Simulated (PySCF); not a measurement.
PySCF was given this input:
```python
from pyscf import gto, scf, dft

mol = gto.Mole()
mol.atom = '''
    Si    0.65720918    0.27302222   -0.21570371
    Cl    0.85989393    1.30122163    1.72357108
    Cl    1.75923948   -1.24938526   -0.19087721
    Cl    1.62753505    1.64845373   -1.55183460
    C    -1.21858115    0.02080463   -0.60891766
    Si   -2.19285914   -1.11315424    0.50365029
    N    -3.77399155   -1.45593699   -0.05285595
    H    -1.20845633   -0.32740673   -1.51973912
    H    -1.55495121    0.87758696   -0.72255013
    H    -1.55456555   -2.51490446    0.49859464
    H    -2.18578712   -0.69772475    1.95501592
    H    -4.35740469   -0.57862415    0.33760416
    H    -3.94802729   -1.95480022   -0.80629059
'''
mol.basis = 'sto-3g'
mol.verbose = 4
mol.build()

mf = dft.RKS(mol)
mf.xc = 'pbe'
mf.kernel()
g = mf.nuc_grad_method()
grad = g.kernel()
```

Question: What is the computed Mulliken (on the basis functions themselves) charges in atom order (PBE/STO-3G, gradient run with PySCF)?

Answer: Si1 0.86, Cl2 -0.30, Cl3 -0.24, Cl4 -0.29, C5 -0.54, Si6 0.70, N7 -0.58, H8 0.12, H9 0.13, H10 -0.13, H11 -0.10, H12 0.15, H13 0.22

Question: Estimate the number of basis functions that PBE/STO-3G, gradient returns for this input.

Answer: 61

Question: What total energy does PBE/STO-3G, gradient give?

Answer: -2032.1148 Eh

Question: What HOMO-LUMO gap does PBE/STO-3G, gradient give?

Answer: 3.35 eV

Question: What is the computed HOMO energy (PBE/STO-3G, gradient)?

Answer: -2.69 eV

Question: What dipole moment does PBE/STO-3G, gradient give?

Answer: 4.52 D

Question: Roughly what does it cost on one core?

Answer: about 13 core-seconds (a rough figure).
